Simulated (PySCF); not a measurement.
Two species compared at the same levels of theory.

First species: Cl2HSi(SH), Cl2H2SSi.
Bonds: S1–Si2, Si2–Cl3, Si2–Cl4. Hydrogens: H5 on S1; H6 on Si2.

Second species: C5H8O.
SMILES: `C/C=C(/C)C=O`

Levels: wB97X-D/def2-SVPD for dipole moment, HOMO energy, LUMO energy, HOMO–LUMO gap, static isotropic polarisability and electronic spatial extent ⟨r²⟩ about the centre of nuclear charge; TDDFT wB97X-D/def2-SVPD for lowest singlet excitation; TDA wB97X-D/def2-SVPD for lowest triplet excitation (Tamm–Dancoff); ΔSCF wB97X-D/def2-SVPD for vertical ionisation energy; PBE0-D3(BJ)/def2-SVP for rotational constant A and rotational constant C. Geometries: PBE0-D3(BJ)/def2-SVP. All species are isolated and taken at one optimised geometry, non-relativistic unless stated; the electronic structure was computed with PySCF and density fitting.

Dipoles, sizes and rotational constants follow the conformer. The torsions of the flexible species, by atom-mapped SMILES:
- `[SH:1][SiH:2]([Cl:3])[Cl:4]`: H–S1–Si2–Cl3 180°
- `[CH3:1]/[CH:2]=[C:3](/[CH3:4])[CH:5]=[O:6]`: C2–C3–C5–O6 180°

Q: Which has the higher rotational constant C?

A: The second: 1.814 GHz against 1.284 GHz, a difference of 0.530 GHz.

Q: Which of the two has the higher LUMO energy, and by how much?

A: The first: 1.30 eV against 0.13 eV, a difference of 1.17 eV.

Q: Which has the higher HOMO energy?

A: The second: -9.30 eV against -10.02 eV, a difference of 0.72 eV.

Q: Which of the two has the higher ⟨r²⟩, and by how much?

A: The first: 854 bohr² against 682 bohr², a difference of 172 bohr².

Q: Which of the two has the higher T1 energy, and by how much?

A: The first: 5.86 eV against 3.32 eV, a difference of 2.54 eV.

Q: Which has the higher rotational constant A?

A: The second: 5.676 GHz against 2.456 GHz, a difference of 3.220 GHz.

Q: Which of the two has the higher vertical ionisation energy, and by how much?

A: The first: 10.50 eV against 9.56 eV, a difference of 0.94 eV.

Q: Which of the two has the higher static isotropic polarisability, and by how much?

A: The first: 72.6 au against 67.5 au, a difference of 5.1 au.

On the first: In wavenumbers S1 is 50300 cm⁻¹ (1 eV = 8065.54 cm⁻¹). The vertical singlet–triplet gap S1 − T1 is 0.38 eV (TDDFT singlet less Tamm–Dancoff triplet; S1: HOMO→LUMO, weight 0.61; T1: HOMO→LUMO, weight 0.61).

On the second: In atomic units the dipole is 1.45 e·bohr (1 au = 2.5417 D). No computed singlet falls in the visible range (750 to 380 nm, 1.65 to 3.26 eV); S1 lies 0.55 eV above its blue end.

Wall times with 6 to 14 atoms in the input: PBE0-D3(BJ)/def2-SVP geometry optimisation (2 runs), 26 to 60 s each; TDDFT wB97X-D/def2-SVPD (2 runs), 29 to 86 s each. They ran on one thread of Intel Xeon Platinum 8259CL (where recorded). The times give a sense of scale, and aren't a controlled comparison. Some hosts were shared, so the times are rough.
